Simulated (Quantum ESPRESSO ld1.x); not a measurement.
Values are calculated unless marked as measured or tabulated.
Task: The aim is neutral americium in [Rn] 5f7 7s2. What will ld1.x (Quantum ESPRESSO 7.5) do with this input?

```
 &input
    zed=95.0,
    iswitch=1,
    rel=4,
    dft='BLYP',
    config='[Rn] 5f7 7s2',
    prefix='ld1',
    max_out_wfc=37,
    file_charge='ld1.rho',
 /
```

Result: Refused. The program stops in ld1_readin with "wrong rel": rel takes 0, 1 or 2.

Output (excerpt):

```
     Program LD1 v.7.5 starts

 %%%%%%%%%%%%%%%%%%%%%%%%%%%%%%%%%%%%%%%%%%%%%%%%%%%%%%%%%%%%%%%%%%%%%%%%%%%%%%
     Error in routine ld1_readin (1):
     wrong rel
 %%%%%%%%%%%%%%%%%%%%%%%%%%%%%%%%%%%%%%%%%%%%%%%%%%%%%%%%%%%%%%%%%%%%%%%%%%%%%%

     stopping ...
```

Run on one thread of a shared host, so times are rough (Intel(R) Xeon(R) Processor @ 2.60GHz): 0.19 s of CPU time, 0.77 s wall, peak memory 26 MiB.
